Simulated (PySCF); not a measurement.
PySCF input for 1,1-difluoro-2-methylprop-1-ene (C₄H₆F₂), SMILES CC(C)=C(F)F, M06-2X/def2-TZVP. Coordinates come from a PBE0-D3(BJ)/def2-SVP optimisation.

```python
import numpy as np
from pyscf import gto, scf, dft, lo
from pyscf.data import radii
from pyscf.prop.polarizability import rks as pol

mol = gto.M(
    atom='''
    C     0.00000000    1.28563473   -1.40129203
    C    -0.00000000   -0.00000001   -0.63467336
    C    -0.00000000   -1.28563474   -1.40129202
    C     0.00000000    0.00000000    0.69608250
    F    -0.00000000   -1.07816690    1.45301668
    F     0.00000000    1.07816691    1.45301667
    H     0.88562056    1.34763742   -2.05584069
    H    -0.00000000    2.16298646   -0.74194399
    H    -0.88562058    1.34763741   -2.05584069
    H     0.00000000   -2.16298647   -0.74194397
    H    -0.88562057   -1.34763742   -2.05584068
    H     0.88562057   -1.34763742   -2.05584068
    ''',
    basis='def2-TZVP',
    charge=0,
    spin=0,
    symmetry=True,
    max_memory=1600,
    verbose=4,
)
mf = dft.RKS(mol, xc='m06-2x').density_fit(auxbasis='def2-universal-jkfit')
mf.grids.level = 4
mf.conv_tol = 1e-10
mf.max_cycle = 100
mf.kernel()
mf.analyze()

# [left out here: the lines that compute and print the populations, bond orders and multipoles]
```

It prints:

```
PySCF version 2.14.0

[INPUT] verbose = 4
[INPUT] num. atoms = 12
[INPUT] num. electrons = 48
[INPUT] charge = 0
[INPUT] spin (= nelec alpha-beta = 2S) = 0
[INPUT] symmetry True subgroup None
[INPUT] Mole.unit = angstrom
[INPUT] Symbol           X                Y                Z      unit          X                Y                Z       unit  Magmom
[INPUT]  1 C      0.000000000000   1.285634730000  -1.401292030000 AA    0.000000000000   2.429497535929  -2.648058157236 Bohr   0.0
[INPUT]  2 C      0.000000000000  -0.000000010000  -0.634673360000 AA    0.000000000000  -0.000000018897  -1.199358828957 Bohr   0.0
[INPUT]  3 C      0.000000000000  -1.285634740000  -1.401292020000 AA    0.000000000000  -2.429497554826  -2.648058138339 Bohr   0.0
[INPUT]  4 C      0.000000000000   0.000000000000   0.696082500000 AA    0.000000000000   0.000000000000   1.315405285103 Bohr   0.0
[INPUT]  5 F      0.000000000000  -1.078166900000   1.453016680000 AA    0.000000000000  -2.037440157571   2.745803579625 Bohr   0.0
[INPUT]  6 F      0.000000000000   1.078166910000   1.453016670000 AA    0.000000000000   2.037440176469   2.745803560728 Bohr   0.0
[INPUT]  7 H      0.885620560000   1.347637420000  -2.055840690000 AA    1.673580308684   2.546665639015  -3.884975859837 Bohr   0.0
[INPUT]  8 H      0.000000000000   2.162986460000  -0.741943990000 AA    0.000000000000   4.087452020543  -1.402070940867 Bohr   0.0
[INPUT]  9 H     -0.885620580000   1.347637410000  -2.055840690000 AA   -1.673580346478   2.546665620118  -3.884975859837 Bohr   0.0
[INPUT] 10 H      0.000000000000  -2.162986470000  -0.741943970000 AA    0.000000000000  -4.087452039440  -1.402070903073 Bohr   0.0
[INPUT] 11 H     -0.885620570000  -1.347637420000  -2.055840680000 AA   -1.673580327581  -2.546665639015  -3.884975840940 Bohr   0.0
[INPUT] 12 H      0.885620570000  -1.347637420000  -2.055840680000 AA    1.673580327581  -2.546665639015  -3.884975840940 Bohr   0.0

nuclear repulsion = 243.591989631571
[...]
MO #203 (A2 #31), energy= 7.37591678397926 occ= 0
MO #204 (B2 #61), energy= 7.39154312697084 occ= 0
MO #205 (A1 #74), energy= 7.49225043701699 occ= 0
MO #206 (B2 #62), energy= 7.91491904343545 occ= 0
MO #207 (A2 #32), energy= 8.29649222992169 occ= 0
MO #208 (B1 #40), energy= 8.39647594406387 occ= 0
MO #209 (B2 #63), energy= 8.42882071697672 occ= 0
MO #210 (A1 #75), energy= 8.47107181462021 occ= 0
MO #211 (B1 #41), energy= 8.76186257819685 occ= 0
MO #212 (A2 #33), energy= 8.79061852926035 occ= 0
MO #213 (B2 #64), energy= 8.92655066404951 occ= 0
MO #214 (A1 #76), energy= 8.95133271681406 occ= 0
MO #215 (B2 #65), energy= 9.00119985111014 occ= 0
MO #216 (A1 #77), energy= 9.04382909477879 occ= 0
MO #217 (A1 #78), energy= 22.4033785211723 occ= 0
MO #218 (B2 #66), energy= 22.4585279502041 occ= 0
MO #219 (A1 #79), energy= 22.617038270774 occ= 0
MO #220 (A1 #80), energy= 23.2973190367062 occ= 0
MO #221 (A1 #81), energy= 57.2838958984784 occ= 0
MO #222 (B2 #67), energy= 57.4821209796046 occ= 0
 ** Mulliken pop on meta-lowdin orthogonal AOs  **
 ** Mulliken pop  **
pop of  0 C 1s            1.99995
pop of  0 C 2s            1.01806
pop of  0 C 3s            0.00211
pop of  0 C 4s            0.00096
pop of  0 C 5s            0.00003
pop of  0 C 2px           1.12850
pop of  0 C 2py           1.05480
pop of  0 C 2pz           1.10717
pop of  0 C 3px           0.00167
pop of  0 C 3py           0.00284
pop of  0 C 3pz           0.00292
pop of  0 C 4px           0.00018
pop of  0 C 4py           0.00044
pop of  0 C 4pz           0.00037
pop of  0 C 3dxy          0.00028
pop of  0 C 3dyz          0.00140
pop of  0 C 3dz^2         0.00020
pop of  0 C 3dxz          0.00151
pop of  0 C 3dx2-y2       0.00137
pop of  0 C 4dxy          0.00002
pop of  0 C 4dyz          0.00023
pop of  0 C 4dz^2         0.00022
pop of  0 C 4dxz          0.00017
pop of  0 C 4dx2-y2       0.00029
pop of  0 C 4f-3          0.00005
pop of  0 C 4f-2          0.00002
pop of  0 C 4f-1          0.00005
pop of  0 C 4f+0          0.00004
pop of  0 C 4f+1          0.00006
pop of  0 C 4f+2          0.00161
pop of  0 C 4f+3          0.00010
pop of  1 C 1s            1.99995
pop of  1 C 2s            0.94591
pop of  1 C 3s            0.00349
pop of  1 C 4s            0.00057
pop of  1 C 5s            0.00018
pop of  1 C 2px           1.06979
pop of  1 C 2py           1.01408
pop of  1 C 2pz           1.01124
pop of  1 C 3px           0.00539
pop of  1 C 3py           0.00362
pop of  1 C 3pz           0.00413
pop of  1 C 4px           0.00012
pop of  1 C 4py           0.00011
pop of  1 C 4pz           0.00145
pop of  1 C 3dxy          0.00012
pop of  1 C 3dyz          0.00076
pop of  1 C 3dz^2         0.00175
pop of  1 C 3dxz          0.00251
pop of  1 C 3dx2-y2       0.00133
pop of  1 C 4dxy          0.00019
pop of  1 C 4dyz          0.00053
pop of  1 C 4dz^2         0.00044
pop of  1 C 4dxz          0.00010
pop of  1 C 4dx2-y2       0.00014
pop of  1 C 4f-3          0.00037
pop of  1 C 4f-2          0.00004
pop of  1 C 4f-1          0.00022
pop of  1 C 4f+0          0.00098
pop of  1 C 4f+1          0.00030
pop of  1 C 4f+2          0.00040
pop of  1 C 4f+3          0.00018
pop of  2 C 1s            1.99995
pop of  2 C 2s            1.01806
pop of  2 C 3s            0.00211
pop of  2 C 4s            0.00096
pop of  2 C 5s            0.00003
pop of  2 C 2px           1.12850
pop of  2 C 2py           1.05480
pop of  2 C 2pz           1.10717
pop of  2 C 3px           0.00167
pop of  2 C 3py           0.00284
pop of  2 C 3pz           0.00292
pop of  2 C 4px           0.00018
pop of  2 C 4py           0.00044
pop of  2 C 4pz           0.00037
pop of  2 C 3dxy          0.00028
pop of  2 C 3dyz          0.00140
pop of  2 C 3dz^2         0.00020
pop of  2 C 3dxz          0.00151
pop of  2 C 3dx2-y2       0.00137
pop of  2 C 4dxy          0.00002
pop of  2 C 4dyz          0.00023
pop of  2 C 4dz^2         0.00022
pop of  2 C 4dxz          0.00017
pop of  2 C 4dx2-y2       0.00029
pop of  2 C 4f-3          0.00005
pop of  2 C 4f-2          0.00002
pop of  2 C 4f-1          0.00005
pop of  2 C 4f+0          0.00004
pop of  2 C 4f+1          0.00006
pop of  2 C 4f+2          0.00161
pop of  2 C 4f+3          0.00010
pop of  3 C 1s            1.99995
pop of  3 C 2s            0.85718
pop of  3 C 3s            0.00958
pop of  3 C 4s            0.00073
pop of  3 C 5s            0.00028
pop of  3 C 2px           1.06289
pop of  3 C 2py           0.62096
pop of  3 C 2pz           0.87836
pop of  3 C 3px           0.00243
pop of  3 C 3py           0.01235
pop of  3 C 3pz           0.01199
pop of  3 C 4px           0.00020
pop of  3 C 4py           0.00070
pop of  3 C 4pz           0.00077
pop of  3 C 3dxy          0.00421
pop of  3 C 3dyz          0.00206
pop of  3 C 3dz^2         0.00411
pop of  3 C 3dxz          0.00561
pop of  3 C 3dx2-y2       0.00264
pop of  3 C 4dxy          0.00002
pop of  3 C 4dyz          0.00117
pop of  3 C 4dz^2         0.00028
pop of  3 C 4dxz          0.00013
pop of  3 C 4dx2-y2       0.00011
pop of  3 C 4f-3          0.00052
pop of  3 C 4f-2          0.00029
pop of  3 C 4f-1          0.00066
pop of  3 C 4f+0          0.00113
pop of  3 C 4f+1          0.00031
pop of  3 C 4f+2          0.00060
pop of  3 C 4f+3          0.00046
pop of  4 F 1s            1.99999
pop of  4 F 2s            1.81666
pop of  4 F 3s            0.00477
pop of  4 F 4s            0.00065
pop of  4 F 5s            0.00002
pop of  4 F 2px           1.92330
pop of  4 F 2py           1.68187
pop of  4 F 2pz           1.80931
pop of  4 F 3px           0.00256
pop of  4 F 3py           0.00250
pop of  4 F 3pz           0.00277
pop of  4 F 4px           0.00044
pop of  4 F 4py           0.00044
pop of  4 F 4pz           0.00029
pop of  4 F 3dxy          0.00113
pop of  4 F 3dyz          0.00358
pop of  4 F 3dz^2         0.00107
pop of  4 F 3dxz          0.00062
pop of  4 F 3dx2-y2       0.00206
pop of  4 F 4dxy          0.00009
pop of  4 F 4dyz          0.00035
pop of  4 F 4dz^2         0.00012
pop of  4 F 4dxz          0.00005
pop of  4 F 4dx2-y2       0.00021
pop of  4 F 4f-3          0.00006
pop of  4 F 4f-2          0.00005
pop of  4 F 4f-1          0.00010
pop of  4 F 4f+0          0.00006
pop of  4 F 4f+1          0.00000
pop of  4 F 4f+2          0.00016
pop of  4 F 4f+3          0.00004
pop of  5 F 1s            1.99999
pop of  5 F 2s            1.81666
pop of  5 F 3s            0.00477
pop of  5 F 4s            0.00065
pop of  5 F 5s            0.00002
pop of  5 F 2px           1.92330
pop of  5 F 2py           1.68187
pop of  5 F 2pz           1.80931
pop of  5 F 3px           0.00256
pop of  5 F 3py           0.00250
pop of  5 F 3pz           0.00277
pop of  5 F 4px           0.00044
pop of  5 F 4py           0.00044
pop of  5 F 4pz           0.00029
pop of  5 F 3dxy          0.00113
pop of  5 F 3dyz          0.00358
pop of  5 F 3dz^2         0.00107
pop of  5 F 3dxz          0.00062
pop of  5 F 3dx2-y2       0.00206
pop of  5 F 4dxy          0.00009
pop of  5 F 4dyz          0.00035
pop of  5 F 4dz^2         0.00012
pop of  5 F 4dxz          0.00005
pop of  5 F 4dx2-y2       0.00021
pop of  5 F 4f-3          0.00006
pop of  5 F 4f-2          0.00005
pop of  5 F 4f-1          0.00010
pop of  5 F 4f+0          0.00006
pop of  5 F 4f+1          0.00000
pop of  5 F 4f+2          0.00016
pop of  5 F 4f+3          0.00004
pop of  6 H 1s            0.87629
pop of  6 H 2s            0.00377
pop of  6 H 3s            0.00241
pop of  6 H 2px           0.00046
pop of  6 H 2py           0.00005
pop of  6 H 2pz           0.00026
pop of  7 H 1s            0.86651
pop of  7 H 2s            0.00426
pop of  7 H 3s            0.00247
pop of  7 H 2px           0.00003
pop of  7 H 2py           0.00052
pop of  7 H 2pz           0.00024
pop of  8 H 1s            0.87629
pop of  8 H 2s            0.00377
pop of  8 H 3s            0.00241
pop of  8 H 2px           0.00046
pop of  8 H 2py           0.00005
pop of  8 H 2pz           0.00026
pop of  9 H 1s            0.86651
pop of  9 H 2s            0.00426
pop of  9 H 3s            0.00247
pop of  9 H 2px           0.00003
pop of  9 H 2py           0.00052
pop of  9 H 2pz           0.00024
pop of  10 H 1s           0.87629
pop of  10 H 2s           0.00377
pop of  10 H 3s           0.00241
pop of  10 H 2px          0.00046
pop of  10 H 2py          0.00005
pop of  10 H 2pz          0.00026
pop of  11 H 1s           0.87629
pop of  11 H 2s           0.00377
pop of  11 H 3s           0.00241
pop of  11 H 2px          0.00046
pop of  11 H 2py          0.00005
pop of  11 H 2pz          0.00026
 [note: PySCF takes these on meta-Lowdin orbitals]
 ** Mulliken atomic charges  **
charge of    0C =     -0.32761
charge of    1C =     -0.07042
charge of    2C =     -0.32761
charge of    3C =      0.51731
charge of    4F =     -0.25534
charge of    5F =     -0.25534
charge of    6H =      0.11676
charge of    7H =      0.12598
charge of    8H =      0.11676
charge of    9H =      0.12598
charge of   10H =      0.11676
charge of   11H =      0.11676
Dipole moment(X, Y, Z, Debye): -0.00000, -0.00000, -1.78717
Mulliken charges [-0.4264 -0.0951 -0.4264  0.4053 -0.1813 -0.1813  0.1494  0.1538  0.1494
  0.1538  0.1494  0.1494] spin [0. 0. 0. 0. 0. 0. 0. 0. 0. 0. 0. 0.]
lowdin charges [-0.265  -0.2522 -0.265  -0.4423  0.2139  0.2139  0.1321  0.1341  0.1321
  0.1341  0.1321  0.1321] spin [0. 0. 0. 0. 0. 0. 0. 0. 0. 0. 0. 0.]
meta_lowdin charges [-0.3276 -0.0704 -0.3276  0.5173 -0.2553 -0.2553  0.1168  0.126   0.1168
  0.126   0.1168  0.1168] spin [0. 0. 0. 0. 0. 0. 0. 0. 0. 0. 0. 0.]
IAO charges [-0.4109 -0.087  -0.4109  0.5475 -0.2652 -0.2652  0.1452  0.1554  0.1452
  0.1554  0.1452  0.1452] spin [0. 0. 0. 0. 0. 0. 0. 0. 0. 0. 0. 0.]
bond order C1-C2: Mayer 0.953, Wiberg (Lowdin) 1.236
bond order C1-C3: Mayer -0.035, Wiberg (Lowdin) 0.141
bond order C2-C3: Mayer 0.953, Wiberg (Lowdin) 1.236
bond order C1-C4: Mayer -0.000, Wiberg (Lowdin) 0.230
bond order C2-C4: Mayer 1.880, Wiberg (Lowdin) 1.873
bond order C3-C4: Mayer -0.000, Wiberg (Lowdin) 0.230
bond order C2-F5: Mayer -0.009, Wiberg (Lowdin) 0.152
bond order C4-F5: Mayer 1.094, Wiberg (Lowdin) 1.783
bond order C2-F6: Mayer -0.009, Wiberg (Lowdin) 0.152
bond order C4-F6: Mayer 1.094, Wiberg (Lowdin) 1.783
bond order C1-H7: Mayer 0.964, Wiberg (Lowdin) 0.889
bond order C1-H8: Mayer 0.972, Wiberg (Lowdin) 0.891
bond order C1-H9: Mayer 0.964, Wiberg (Lowdin) 0.889
bond order C3-H10: Mayer 0.972, Wiberg (Lowdin) 0.891
bond order C3-H11: Mayer 0.964, Wiberg (Lowdin) 0.889
bond order C3-H12: Mayer 0.964, Wiberg (Lowdin) 0.889
dipole / D [-0.     -0.     -1.7872] traceless quadrupole (Buckingham) / D A [[ 0.3113 -0.      0.    ]
 [-0.      0.1839  0.    ]
 [ 0.      0.     -0.4952]]
ESP charges [-0.709   0.2678 -0.709   0.2394 -0.1421 -0.1421  0.2035  0.1905  0.2035
  0.1905  0.2035  0.2035]
Isotropic polarizability 49.6298910859
Polarizability anisotropy 19.3723296741
```

The run converged.
